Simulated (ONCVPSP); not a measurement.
# Pseudopotential generation for rhenium (Re): ONCV, BLYP, scalar-relativistic.

```json
{
  "Element": "Re (Z = 75)",
  "Generator": "ONCVPSP 4.0.1",
  "Type": "optimised norm-conserving Vanderbilt (ONCV)",
  "Functional": "BLYP",
  "Relativity": "scalar-relativistic",
  "Frozen core": "[Xe] 4f14",
  "Valence charge": "7",
  "Reference configuration": "5d5 6s1 6p1",
  "Partial waves": "6s: rc 2.00 bohr, ncon 3, nbas 7, qcut 3.2 1/bohr, 1 projector; 6p: rc 3.65 bohr, ncon 4, nbas 8, qcut 2.1 1/bohr, 2 projectors, debl 1.1 Ha; 5d: rc 0.60 bohr, ncon 4, nbas 9, qcut 17.3 1/bohr, 2 projectors, debl 0.3 Ha",
  "Local potential": "polynomial inside 0.60 bohr (lpopt 5, dvloc0 -1 Ha)",
  "Core correction": "Teter function fitted to the true core (icmod 2), fcfact 0.7"
}
```

(1) Does this generation succeed?

Answers

(1) No. ONCVPSP 4.0.1 stopped with "ERROR pspot: first pseudo wave function has node, program will stop": the optimised pseudo-wave of the first projector has a node, so the radial equation cannot be inverted for a potential. The 5d radius of 0.60 bohr lies inside the outermost node of the all-electron wave at 0.62 bohr. It happened in the d channel.

Run time: the ONCVPSP run behind this lasted 3.4 s of wall time on one thread (processor not recorded).
